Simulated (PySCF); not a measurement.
Someone meant to run PySCF with CAMB3LYP/def2-SVP on FGeI (SMILES [F][Ge][I]), singlet, geometry from GFN2-xTB (core potentials on I).

Input for PySCF:
```python
from pyscf import gto, scf, dft

mol = gto.M(
    atom='''
Ge    0.610331    0.807343    1.001716
F     1.021713    2.121771   -0.186040
I    -0.542000   -0.847753   -0.573218
''',
    basis='def2-svp',
    ecp={'I': 'def2-svp'},
    charge=0,
    spin=0,
    verbose=4,
)

mf = dft.RKS(mol)
mf.xc = 'camb3lyp'
mf.omega = 0.6236
mf.kernel()
```

What the program printed (banner, timings and long lists left out):

```
PySCF version 2.14.0

[INPUT] verbose = 4
[INPUT] num. atoms = 3
[INPUT] num. electrons = 66
[INPUT] charge = 0
[INPUT] spin (= nelec alpha-beta = 2S) = 0
[INPUT] symmetry False subgroup None
[INPUT] Mole.unit = angstrom
[INPUT] Symbol           X                Y                Z      unit          X                Y                Z       unit  Magmom
[INPUT]  1 Ge     0.610331000000   0.807343000000   1.001716000000 AA    1.153358435332   1.525657158585   1.892968894595 Bohr   0.0
[INPUT]  2 F      1.021713000000   2.121771000000  -0.186040000000 AA    1.930757747908   4.009566089045  -0.351564648214 Bohr   0.0
[INPUT]  3 I     -0.542000000000  -0.847753000000  -0.573218000000 AA   -1.024231559514  -1.602020991278  -1.083225029671 Bohr   0.0

nuclear repulsion = 284.484046352191
number of shells = 28
number of NR pGTOs = 159
number of NR cGTOs = 72
basis = def2-svp
ecp = {'I': 'def2-svp'}

******** <class 'pyscf.dft.rks.RKS'> ********
method = RKS
initial guess = minao
damping factor = 0
level_shift factor = 0
DIIS = <class 'pyscf.scf.diis.CDIIS'>
diis_start_cycle = 1
diis_space = 8
diis_damp = 0
SCF conv_tol = 1e-09
SCF conv_tol_grad = None
SCF max_cycles = 50
direct_scf = True
direct_scf_tol = 1e-13
XC library pyscf.dft.libxc version 7.1.2
    S. Lehtola, C. Steigemann, M. J. T. Oliveira, and M. A. L. Marques,  SoftwareX 7, 1–5 (2018)
XC functionals = camb3lyp
    T. Yanai, D. P. Tew, and N. C. Handy,  Chem. Phys. Lett. 393, 51 (2004)
radial grids:
    Treutler-Ahlrichs [JCP 102, 346 (1995); DOI:10.1063/1.469408] (M4) radial grids

becke partition: Becke, JCP 88, 2547 (1988); DOI:10.1063/1.454033
pruning grids: <function nwchem_prune>
grids dens level: 3
symmetrized grids: False
atomic radii adjust function: <function treutler_atomic_radii_adjust>
small_rho_cutoff = 0
Set gradient conv threshold to 3.16228e-05
Initial guess from minao.
tot grids = 56864
init E= -2442.28522574283
  HOMO = -0.744351419830039  LUMO = -0.478936987923633  gap/eV = 7.22229
cycle= 1 E= -2472.72782984275  delta_E= -30.4  |g|= 2.83  |ddm|= 8.26
  HOMO = -0.057825157716664  LUMO = 0.0418106458654429  gap/eV = 2.71123
cycle= 2 E= -2469.46396761055  delta_E= 3.26  |g|= 3.18  |ddm|= 7.78
  HOMO = -0.18530355664582  LUMO = 0.0424226527691133  gap/eV = 6.19675
cycle= 3 E= -2473.88184301931  delta_E= -4.42  |g|= 1.05  |ddm|= 5.79
  HOMO = -0.304208380615588  LUMO = -0.102782037677336  gap/eV = 5.48109
cycle= 4 E= -2474.31119757108  delta_E= -0.429  |g|= 0.351  |ddm|= 2.19
  HOMO = -0.312887196314775  LUMO = -0.0953425154795582  gap/eV = 5.91969
cycle= 5 E= -2474.33099270176  delta_E= -0.0198  |g|= 0.208  |ddm|= 0.586
  HOMO = -0.329961185191632  LUMO = -0.0753729478004814  gap/eV = 6.92770
cycle= 6 E= -2474.33950420681  delta_E= -0.00851  |g|= 0.0611  |ddm|= 0.189
  HOMO = -0.33760537910666  LUMO = -0.0735314815225436  gap/eV = 7.18582
cycle= 7 E= -2474.34037062069  delta_E= -0.000866  |g|= 0.014  |ddm|= 0.0595
  HOMO = -0.338311071274303  LUMO = -0.0726439675644244  gap/eV = 7.22917
cycle= 8 E= -2474.34044934297  delta_E= -7.87e-05  |g|= 0.00412  |ddm|= 0.0264
  HOMO = -0.338190958524882  LUMO = -0.0721866822361079  gap/eV = 7.23835
cycle= 9 E= -2474.3404574517  delta_E= -8.11e-06  |g|= 0.00118  |ddm|= 0.00881
  HOMO = -0.338202889629038  LUMO = -0.072429398237901  gap/eV = 7.23207
cycle= 10 E= -2474.34045825491  delta_E= -8.03e-07  |g|= 0.000244  |ddm|= 0.00246
  HOMO = -0.338177708431308  LUMO = -0.0724236177795063  gap/eV = 7.23154
cycle= 11 E= -2474.34045835436  delta_E= -9.94e-08  |g|= 6.33e-05  |ddm|= 0.00118
  HOMO = -0.338179429930797  LUMO = -0.0724167705197516  gap/eV = 7.23177
cycle= 12 E= -2474.34045836143  delta_E= -7.07e-09  |g|= 1.55e-05  |ddm|= 0.000321
  HOMO = -0.338178889176788  LUMO = -0.072416140173253  gap/eV = 7.23177
cycle= 13 E= -2474.34045836179  delta_E= -3.59e-10  |g|= 4.31e-06  |ddm|= 6.69e-05
  HOMO = -0.338178185311807  LUMO = -0.0724165143083511  gap/eV = 7.23174
Extra cycle  E= -2474.3404583618  delta_E= -6.37e-12  |g|= 2.53e-06  |ddm|= 1.27e-05
converged SCF energy = -2474.3404583618
```

Question: Why isn't this the intended calculation, and what should change?

Answer: Omega was given in inverse ångström, but PySCF reads inverse bohr. The run ends without an error, but with the wrong result: -2474.34046 Eh against -2474.37597 Eh for the correct input (22.28 kcal/mol). Mend: drop the line or give bohr^-1.
```diff
 mf.xc = 'camb3lyp'
-mf.omega = 0.6236
 mf.kernel()
```
